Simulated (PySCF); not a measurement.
NICS in rings of unrelated molecules.

NICS = −σ at a ghost point: NICS(0) at the centroid of the ring atoms, NICS(1) 1 Å to either side along the normal of their mean plane, zz for the tensor component along that normal. Level: GIAO PBE0/pcSseg-1 (PySCF, non-relativistic, gas phase) on the GFN2-xTB geometries, one conformer each. Atom numbers follow the mapped SMILES.

**Question.** Order these rings by mean NICS(1)zz, lowest (most negative) first (ppm).
A. ring C4–C5–C6–C7–C8–C10 in `[O:1]=[C:2]([F:3])[c:4]1[cH:5][cH:6][cH:7][c:8]([F:9])[cH:10]1`
B. ring Si4–C6–C7–C8–C9 in `[SiH3:1][CH2:2][O:3][Si:4]1([Cl:5])[CH:6]=[CH:7][CH:8]=[CH:9]1`
C. ring C3–C4–C5–C6–C7 in `[NH2:1][SiH2:2][C@H:3]1[CH2:4][CH2:5][CH:6]=[C:7]1[F:8]`
D. ring Si7–C8–C9 in `[O:1]=[C:2]([OH:3])[C:4]#[C:5][CH2:6][Si@@H:7]1[CH2:8][C@@H:9]1[F:10]`
E. ring C4–C5–C6–C7–N8 in `[CH3:1][O:2][CH2:3][c:4]1[cH:5][cH:6][cH:7][n-:8]1` (charge -1)
F. ring C1–C2–S3 in `[CH2:1]1[CH2:2][S:3]1`
G. ring C3–C4–C6–C7–Si8–C9 in `[SiH3:1][O:2][C:3]1=[C:4]([Cl:5])[CH:6]=[CH:7][SiH2:8][CH2:9]1`

**Answer.** E (-33.1), A (-27.4), F (-24.3), D (-12.8), C (-1.2), G (5.1), B (8.2).

| SMILES | ring | NICS(0) | NICS(1) | NICS(1)zz | HOMA | rms pucker (Å) | ring atoms with four or more neighbours |
| --- | --- | --- | --- | --- | --- | --- | --- |
| COCc1ccc[n-]1 | 5-membered ring with N; formal bonds all aromatic | -12.9 | -12.3 | -33.1 | 0.98 | 0.00 | 0 |
| O=C(F)c1cccc(F)c1 | 6-membered carbocycle; formal bonds all aromatic | -10.2 | -11.4 | -27.4 | 0.99 | 0.00 | 0 |
| C1CS1 | 3-membered ring with S; formal bonds all single | -47.9 | -8.3 | -24.3 | – | 0.00 | 2 |
| O=C(O)C#CC[Si@@H]1C[C@@H]1F | 3-membered ring with Si; formal bonds all single | -20.6 | -7.1 | -12.8 | – | 0.00 | 3 |
| N[SiH2][C@H]1CCC=C1F | 5-membered carbocycle; formal bonds 1 double, 4 single | -4.8 | -2.6 | -1.2 | – | 0.10 | 3 |
| [SiH3]OC1=C(Cl)C=C[SiH2]C1 | 6-membered ring with Si; formal bonds 2 double, 4 single | 0.3 | -0.8 | 5.1 | – | 0.14 | 2 |
| [SiH3]CO[Si]1(Cl)C=CC=C1 | 5-membered ring with Si; formal bonds 2 double, 3 single | 3.6 | 0.5 | 8.2 | – | 0.00 | 1 |

NICS(0) gives another order. The isotropic NICS(1) gives the same order. HOMA uses Krygowski's 1993 parameters; it is left out where a ring has a four-coordinate atom, a triple bond, no multiple bond or a kind of bond without parameters. NICS(1) and NICS(1)zz are means over the two faces.

Timing: 7 timed runs behind this (PBE0/pcSseg-1 NMR shielding; inputs of 7 to 18 atoms) needed 3.6 s to 2.2 min of wall time each (median 90 s), on one thread of various Arm Neoverse and Intel Xeon processors (where recorded). Some machines were shared with other jobs, which can slow a run.
